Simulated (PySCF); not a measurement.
Calculated NMR data

Theory: geometry: GFN2-xTB, shielding tensors at PBE0/pcSseg-1 (GIAO), in PySCF 2.14 (one computed conformer, no relativistic terms, no solvent model, averaged over atoms made equivalent by symmetry, fast rotation or ring inversion).

Scale: TMS for 1H (31.72 ppm), 13C (186.93 ppm) (reference shieldings calculated alike). Where no couplings were computed, multiplicities follow the n + 1 count of equivalent neighbours, and m marks all less simple cases (inequivalent or close neighbours, rings, F or P nearby). Acid and N–H amide carbonyl carbons lie up to 10 ppm further downfield in solution (hydrogen bonding). Shifts are as computed. Against solution values, carbons near 30 ppm lie about +3 ppm off and those near 130 ppm about +5 ppm. Of 1309 compounds with measured shifts, 239 miss one by over three times the rms of a fit or turn the order of signals round; such compounds aren't used in these exercises. OH and NH positions are gas-phase values without hydrogen bonding to other molecules.

**1.** SMILES C[C@H]1O[SiH2]CNC1=O, C$_{4}$H$_{9}$NO$_{2}$Si. 1H NMR (600 MHz, computed): δ 5.13 (m, 1H), 4.93 (m, 1H), 4.68 (br, 1H), 4.63 (m, 1H), 3.24 (m, 1H), 2.87 (m, 1H), 1.47 (d, 3H). 13C{1H} NMR (computed): δ 174.5 (C), 76.1 (CH), 28.6 (CH2), 22.1 (CH3).

**2.** SMILES CC(=O)N/C=C/O[SiH3], C$_{4}$H$_{9}$NO$_{2}$Si. 1H NMR (600 MHz, computed): δ 6.81 (m, 1H), 6.60 (d, 1H), 5.64 (br, 1H), 4.96 (s, 3H), 1.92 (s, 3H). 13C{1H} NMR (computed): δ 165.4 (C), 136.0 (CH), 114.3 (CH), 24.2 (CH3).

Timing: of two timed runs behind this (PBE0/pcSseg-1 NMR shielding; inputs of 17 atoms), the shorter needed 33 s of wall time and the longer 53 s, on one thread of Arm Neoverse N1 or Arm Neoverse V1. The hosts were shared with other jobs, which can slow a run.
